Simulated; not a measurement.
Values are calculated unless marked as measured or tabulated.
All-electron atom: Sg+ in [Rn] 5f14 6d3 7s2. Level of theory: Dirac Kohn-Sham, PBE, spin-unpolarised, spherical densities, finite nucleus; open shells fill j = l - 1/2 first; Fermi nuclear charge, rms radius 5.97 fm (estimated from 0.836 A^(1/3) + 0.57 fm) (a radial shooting solver on a logarithmic mesh with Libxc functionals).

Radial electron density D(r) = 4 pi r^2 rho(r):

```
   r/bohr * D(r) (the largest magnitude, 212, reaches the edge; | marks zero)
 0.001416 |                  *
 0.001934 |                         *
 0.002642 |                                *
 0.003609 |                                       *
 0.004931 |                                             *
 0.006736 |                                              *
 0.009276 |                                            *
  0.01267 |                                        *
  0.01731 |                                        *
  0.02365 |                                                *
  0.03231 |                                                      *
  0.04415 |                                                  *
  0.06031 |                                            *
  0.08239 |                                                    *
   0.1126 |                                                   *
    0.155 |                                     *
   0.2118 |                                         *
   0.2893 |                                  *
   0.3952 |                 *
     0.54 |               *
   0.7377 |           *
    1.008 |      *
    1.377 |  *
    1.881 |*
     2.59 |*
    3.539 *
    4.834 *
    6.604 *
    9.023 *
```

D(r) has 5 maxima, at r = 0.00647, 0.0339, 0.0967, 0.231, 0.531 bohr, and minima at 0.0146, 0.0594, 0.168, 0.468 bohr, inside which lie 2.18, 10.65, 30.36, 63.85 electrons.

Cost: the run behind this needed 0.28 s of wall time on one thread (processor not recorded).
